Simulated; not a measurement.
Reactions of BClH₅NSi (`BN[SiH2]Cl`).

Computed with an electronic-structure code on PBE0-D4/def2-TZVP structures; ΔE is electronic, products minus reactants. CCSD(T)/CBS adds triple-zeta CCSD(T) − MP2 to the extrapolated MP2 energy (def2 sets, frozen cores). This one scheme is used for every species. Elements past krypton have def2 core potentials. For Ge, Sn outer-core shells are correlated without core-valence functions, which leaves a few kJ/mol of doubt a bond. Scalar relativity is left out up to krypton. Each species was taken in one conformer, which may not be the lowest.

```
                                                                    reaction  CCSD/CBS(def2) (eV)
     `BN[SiH2]Cl` + `CN([SiH3])[SiH2]F` → `BN[SiH3]` + `CN([SiH2]F)[SiH2]Cl`                -0.03
`BN[SiH2]Cl` + `[F][GeH2][O][GeH3]` → `B[O][GeH2][F]` + `Cl[SiH2][NH][GeH3]`                 0.18
       `BN[SiH2]Cl` + `CC[SiH](F)[SiH3]` → `F[SiH]([SiH3])[SiH2]Cl` + `BNCC`                 1.23
               `BN[SiH2]Cl` + `N[Si](O)(O)F` → `O[Si](O)(F)N[SiH2]Cl` + `BN`                -0.18
                    `BN[SiH2]Cl` + `[OH][SnH3]` → `Cl[SiH2][O][SnH3]` + `BN`                -0.86
   `BN[SiH2]Cl` + `C=C[Si](Cl)(Cl)Cl` → `Cl[SiH2]/C=C\[Si](Cl)(Cl)Cl` + `BN`                 0.67
                 `BN[SiH2]Cl` + `[CH3][GeH3]` → `[CH3][GeH2][SiH2]Cl` + `BN`                 0.39
                             `BN[SiH2]Cl` + `BNCC` → `BN(CC)[SiH2]Cl` + `BN`                 0.04
```

**Question.** Give the CCSD(T)/CBS values in the same order. (Best estimate.)

**Answer.** Computed: -0.03, 0.18, 1.22, -0.19, -0.85, 0.63, 0.38, 0.02 eV.

Largest T1 diagnostic: 0.014, for `[OH][SnH3]`.

Wall-clock times of runs on species here (6 to 15 atoms): PBE0-D4/def2-TZVP relaxation (20 runs), 3.3 s to 2.9 min each on 2 to 4 threads, plus one NVIDIA H100 GPU for 4 of the runs; PBE0-D4/def2-TZVP vibrational analysis (11 runs), 9 s to 4.4 min each on 2 to 4 threads. They ran on various AMD EPYC, Arm Neoverse and Intel Xeon processors (where recorded). Some hosts and some GPUs were shared, so the times are rough. The program was a development build.
